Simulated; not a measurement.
Species: Pu51+. Configuration: [Kr] 4d7.

Calculated with a radial shooting solver on a logarithmic mesh with Libxc functionals: scalar-relativistic Kohn-Sham, PBE, spin-unpolarised, spherical densities, point nucleus.

Energy parts (hartree):
part                       energy
total                 -27720.0818
kinetic                33301.3215
electron-nucleus      -66316.5986
Hartree                 5679.3043
exchange-correlation    -384.1090

Orbitals (lengths in bohr, moments of r in powers of bohr):
orbital	occ.	eigenvalue (hartree)	<r^2>	<1/r>
1s	2	-4593.186	0.0002455	128.1
2s	2	-942.6337	0.003658	30.18
2p	6	-793.0325	0.003314	24.83
3s	2	-308.0937	0.02305	11.20
3p	6	-266.5466	0.02478	9.711
3d	10	-232.6365	0.02052	8.979
4s	2	-138.3009	0.09365	5.286
4p	6	-123.3524	0.1048	4.720
4d	7	-109.9423	0.1053	4.378

The highest occupied level is 4d at -2991.7 eV. For comparison, the ionisation energy in NIST's Atomic Spectra Database is 2997 eV (theoretical). In exact Kohn-Sham theory the highest level is minus the ionisation energy; the functional's error, spin-orbit coupling or QED terms that a run lacks, the filling of open shells and the uncertainty of a tabulated value can all part the two. Summed over all electrons, <r^2> = 1.981 bohr^2, which gives a Langevin (diamagnetic) susceptibility term of -1.57 x 10^-6 cm^3/mol. The density falls to 0.001 e/bohr^3 at r = 0.85 bohr.

Beside tabulated values, note that spin-unpolarised runs miss the spin-polarisation part of the exchange energy of open shells, and scalar-relativistic runs lack spin-orbit coupling.

The run behind this took 0.15 s on one thread (processor not recorded).
